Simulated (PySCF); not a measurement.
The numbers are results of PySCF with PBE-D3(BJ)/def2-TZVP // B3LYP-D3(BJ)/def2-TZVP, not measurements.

```python
import json, numpy as np
from pyscf import gto, dft
from fastk import lowrank_exchange
atoms = """
C     -1.400339    -0.065764     0.489716
Al     0.220511     1.039443     0.231344
N      1.766127     0.164847     0.065516
H     -1.283147    -0.680324     1.387632
H     -2.311053     0.523779     0.596115
H     -1.524863    -0.738365    -0.364593
H      1.865667    -0.840628     0.095224
H      2.667105     0.597016    -0.068567
"""
def scf(charge, spin, dm0=None):
    mol = gto.M(atom=atoms, basis='def2-tzvp', ecp={}, charge=charge, spin=spin, verbose=4, max_memory=5040)
    mf = dft.KS(mol, xc='pbe').density_fit(auxbasis="def2-universal-jkfit")
    mf.disp = 'd3bj'
    mf.grids.level = 3
    mf.conv_tol = 1e-8
    mf.max_cycle = 60
    mf.kernel(dm0)
    if not mf.converged:
        mf = mf.newton().run(mf.mo_coeff, mf.mo_occ).undo_soscf()
    return mf
mf = scf(0, 1)
lowrank_exchange(mf)  # same exchange matrices as the stock routine, built faster for response steps
mo, _, stable, _ = mf.stability(return_status=True)
if not stable:
    mf.kernel(mf.make_rdm1(mo, mf.mo_occ))
e, occ = np.ravel(mf.mo_energy), np.ravel(mf.mo_occ)
ev = 27.211386245988
occupied, empty = np.sort(e[occ > 0]) * ev, np.sort(e[occ == 0]) * ev
print("highest occupied levels (eV):", np.round(occupied[-6:], 3))
print("lowest empty levels (eV):", np.round(empty[:6], 3))
res = dict(converged=bool(mf.converged), energy=mf.e_tot, dispersion=float(mf.get_dispersion()) if mf.do_disp() else 0.0, nlc=bool(mf.do_nlc()), nao=mf.mol.nao, cycles=mf.cycles,
           occupied=occupied[-8:].tolist(), empty=empty[:8].tolist(), dipole=mf.dip_moment().tolist(), s2=float(mf.spin_square()[0]),
           mulliken=mf.mulliken_pop(verbose=3)[1].tolist(), meta_lowdin=mf.mulliken_meta(verbose=3)[1].tolist())
res["spin_pop"] = mf.mulliken_spin_pop(verbose=3)[1].tolist()
json.dump(res, open("result.json", "w"))
```

Output (fastk is a local helper that only speeds up exchange builds; the second block of atomic charges is the meta-Löwdin one):

```
nuclear repulsion = 91.1054915396899
number of shells = 55
number of NR pGTOs = 195
number of NR cGTOs = 129
basis = def2-tzvp
ecp = {}

******** <class 'pyscf.df.df_jk.DFUKS'> ********
method = DFUKS
initial guess = minao
damping factor = 0
level_shift factor = 0
DIIS = <class 'pyscf.scf.diis.CDIIS'>
diis_start_cycle = 1
diis_space = 8
diis_damp = 0
SCF conv_tol = 1e-08
SCF conv_tol_grad = None
SCF max_cycles = 60
direct_scf = False
number electrons alpha = 16  beta = 15
XC library pyscf.dft.libxc version 7.1.2
    S. Lehtola, C. Steigemann, M. J. T. Oliveira, and M. A. L. Marques,  SoftwareX 7, 1–5 (2018)
XC functionals = pbe
    J. P. Perdew, K. Burke, and M. Ernzerhof,  Phys. Rev. Lett. 77, 3865 (1996)
    J. P. Perdew, K. Burke, and M. Ernzerhof,  Phys. Rev. Lett. 78, 1396 (1997)
    J. P. Perdew, K. Burke, and M. Ernzerhof,  Phys. Rev. Lett. 77, 3865 (1996)
    J. P. Perdew, K. Burke, and M. Ernzerhof,  Phys. Rev. Lett. 78, 1396 (1997)
radial grids:
    Treutler-Ahlrichs [JCP 102, 346 (1995); DOI:10.1063/1.469408] (M4) radial grids

becke partition: Becke, JCP 88, 2547 (1988); DOI:10.1063/1.454033
grids dens level: 3
symmetrized grids: False
small_rho_cutoff = 0
tot grids = 96240
Calc dispersion correction with DFTD3.
Parameters: xc=pbe, version=d3bj, atm=False
init E= -338.004095344141
  alpha nocc = 16  HOMO = -0.160130475990627  LUMO = -0.0668006317746652
  beta  nocc = 15  HOMO = -0.31985722209728  LUMO = -0.160130475990623

WARN: HOMO -0.160130475990627 >= LUMO -0.160130475990623

cycle= 1 E= -337.930652930472  delta_E= 0.0734  |g|= 0.559  |ddm|= 1.56
  alpha nocc = 16  HOMO = -0.102970922440865  LUMO = 0.0218592879298636
  beta  nocc = 15  HOMO = -0.087968528789035  LUMO = -0.065616191981881
  HOMO = -0.087968528789  LUMO = -0.0656161919819  gap/eV = 0.60824
cycle= 2 E= -337.230581769187  delta_E=  0.7  |g|= 1.22  |ddm|= 1.31
  alpha nocc = 16  HOMO = -0.138559244715633  LUMO = -0.0162535239400303
  beta  nocc = 15  HOMO = -0.245459445243403  LUMO = -0.0866959607897755
  HOMO = -0.138559244716  LUMO = -0.0866959607898  gap/eV = 1.41127
cycle= 3 E= -338.061787813673  delta_E= -0.831  |g|= 0.191  |ddm|= 1.01
  alpha nocc = 16  HOMO = -0.154282864328017  LUMO = -0.0228923942849382
  beta  nocc = 15  HOMO = -0.218037220029618  LUMO = -0.0993346149873879
  HOMO = -0.154282864328  LUMO = -0.0993346149874  gap/eV = 1.49522
cycle= 4 E= -338.07892513111  delta_E= -0.0171  |g|= 0.0873  |ddm|= 0.219
  alpha nocc = 16  HOMO = -0.157583031985929  LUMO = -0.0246453426543454
  beta  nocc = 15  HOMO = -0.21739123593882  LUMO = -0.100240485768879
  HOMO = -0.157583031986  LUMO = -0.100240485769  gap/eV = 1.56037
cycle= 5 E= -338.08263803733  delta_E= -0.00371  |g|= 0.0193  |ddm|= 0.0935
  alpha nocc = 16  HOMO = -0.153914309696635  LUMO = -0.0224286504036222
  beta  nocc = 15  HOMO = -0.216661088163107  LUMO = -0.0962312647381047
  HOMO = -0.153914309697  LUMO = -0.0962312647381  gap/eV = 1.56964
cycle= 6 E= -338.082896375602  delta_E= -0.000258  |g|= 0.00433  |ddm|= 0.0302
  alpha nocc = 16  HOMO = -0.154240669934584  LUMO = -0.0229399541226236
  beta  nocc = 15  HOMO = -0.217767037037227  LUMO = -0.0964811259150729
  HOMO = -0.154240669935  LUMO = -0.0964811259151  gap/eV = 1.57172
cycle= 7 E= -338.082905880244  delta_E= -9.5e-06  |g|= 0.000729  |ddm|= 0.00478
  alpha nocc = 16  HOMO = -0.154161929979935  LUMO = -0.0229450175395023
  beta  nocc = 15  HOMO = -0.217820614007795  LUMO = -0.0963638785326566
  HOMO = -0.15416192998  LUMO = -0.0963638785327  gap/eV = 1.57277
cycle= 8 E= -338.082906132715  delta_E= -2.52e-07  |g|= 0.000183  |ddm|= 0.000829
  alpha nocc = 16  HOMO = -0.154190774124498  LUMO = -0.0229804723565508
  beta  nocc = 15  HOMO = -0.217786236985901  LUMO = -0.0963847284196859
  HOMO = -0.154190774124  LUMO = -0.0963847284197  gap/eV = 1.57298
cycle= 9 E= -338.082906161044  delta_E= -2.83e-08  |g|= 5.5e-05  |ddm|= 0.000342
  alpha nocc = 16  HOMO = -0.154181251133195  LUMO = -0.0229769914039757
  beta  nocc = 15  HOMO = -0.217772550610587  LUMO = -0.0963750942258166
  HOMO = -0.154181251133  LUMO = -0.0963750942258  gap/eV = 1.57299
cycle= 10 E= -338.082906163974  delta_E= -2.93e-09  |g|= 2.22e-05  |ddm|= 9.94e-05
  alpha nocc = 16  HOMO = -0.154182990489968  LUMO = -0.0229818192331983
  beta  nocc = 15  HOMO = -0.217771719063421  LUMO = -0.0963781272775925
  HOMO = -0.15418299049  LUMO = -0.0963781272776  gap/eV = 1.57295
Extra cycle  E= -338.082906164119  delta_E= -1.45e-10  |g|= 2.09e-05  |ddm|= 4.29e-05
converged SCF energy = -338.082906164119  <S^2> = 0.7523312  2S+1 = 2.0023298
uhf_internal: lowest eigs of H = [0.52183337 0.5387297  0.54374411]
<class 'pyscf.df.df_jk.DFUKS'> wavefunction is stable in the internal stability analysis
highest occupied levels (eV): [-9.379 -7.402 -7.115 -5.952 -5.926 -4.196]
lowest empty levels (eV): [-2.623 -1.356 -0.625  0.072  0.293  0.326]
Calc dispersion correction with DFTD3.
Parameters: xc=pbe, version=d3bj, atm=False
Dipole moment(X, Y, Z, Debye):  0.54281, -0.73412, -0.03706
 ** Mulliken atomic charges   ( Nelec_alpha | Nelec_beta ) **
charge of  0C =     -0.53235  (     3.31251      3.21984 )
charge of  1Al =      0.27687  (     6.79593      5.92720 )
charge of  2N =     -0.57885  (     3.78826      3.79060 )
charge of  3H =      0.12964  (     0.44080      0.42956 )
charge of  4H =      0.13855  (     0.42923      0.43221 )
charge of  5H =      0.12969  (     0.44069      0.42962 )
charge of  6H =      0.21305  (     0.40527      0.38168 )
charge of  7H =      0.22339  (     0.38731      0.38930 )
 ** Mulliken pop alpha/beta on meta-lowdin orthogonal AOs **
 ** Mulliken atomic charges   ( Nelec_alpha | Nelec_beta ) **
charge of  0C =     -0.64499  (     3.37876      3.26624 )
charge of  1Al =      0.49628  (     6.67166      5.83206 )
charge of  2N =     -0.70779  (     3.85917      3.84862 )
charge of  3H =      0.13160  (     0.43902      0.42938 )
charge of  4H =      0.13417  (     0.43110      0.43472 )
charge of  5H =      0.13174  (     0.43881      0.42944 )
charge of  6H =      0.22534  (     0.39885      0.37581 )
charge of  7H =      0.23365  (     0.38262      0.38373 )
 ** Mulliken Spin Density (per atom)  **
spin density of  0 C =      0.09267
spin density of  1 Al =      0.86873
spin density of  2 N =     -0.00234
spin density of  3 H =      0.01125
spin density of  4 H =     -0.00298
spin density of  5 H =      0.01107
spin density of  6 H =      0.02359
spin density of  7 H =     -0.00199
```

Cost: very roughly 100 core-seconds.
